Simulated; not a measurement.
Gas-phase electronic energies from the program, PBE0-D4/def2-TZVP geometries. CCSD(T)/CBS is the MP2 limit (def2-TZVPP, def2-QZVPP) plus CCSD(T) − MP2 in def2-TZVPP, frozen cores. Functionals use def2-TZVPP. B3LYP here is the variant with VWN-RPA as its local correlation; programs differ in this. For Ge outer-core shells are correlated without core-valence functions, which leaves a few kJ/mol of doubt a bond. Scalar relativity is left out up to krypton. One conformer a species, not always the lowest.

Reaction (substitution at a C–Si bond): `C[SiH2][SiH2]S` + `[OH][Ge][SH]` → `C[S][Ge][OH]` + `[SiH3][SiH2]S`

```csv
level,ΔE (kcal/mol),difference from CCSD(T)/CBS
PBE0-D4,13.2,0.3
B3LYP-D4,13.0,0.1
ωB97M-V,13.8,0.9
PBE,12.5,-0.4
B3LYP,12.7,-0.2
SCS-MP2/def2-TZVPP,12.7,-0.2
HF/def2-QZVPP,12.8,-0.1
MP2/def2-QZVPP,13.1,0.2
MP2/CBS(def2),12.9,0.0
CCSD/CBS(def2),13.2,0.3
CCSD(T)/CBS,12.9,0
```

Largest T1 diagnostic among the species: 0.015.

CCSD(T)/CBS has its own doubt, a few kJ/mol and more with outer-core shells, so smaller differences from it don't rank the levels.

Wall times of runs on species here (5 to 12 atoms): PBE0-D4/def2-TZVPP single point (4 runs), 2.2 to 7.5 s each; PBE0-D4/def2-TZVP vibrational analysis (3 runs), 52 s to 2.6 min each. They ran on 2 to 4 threads of AMD EPYC 7R13 or Arm Neoverse V1 (where recorded). Some hosts were shared, so the times are rough. The program was a development build.
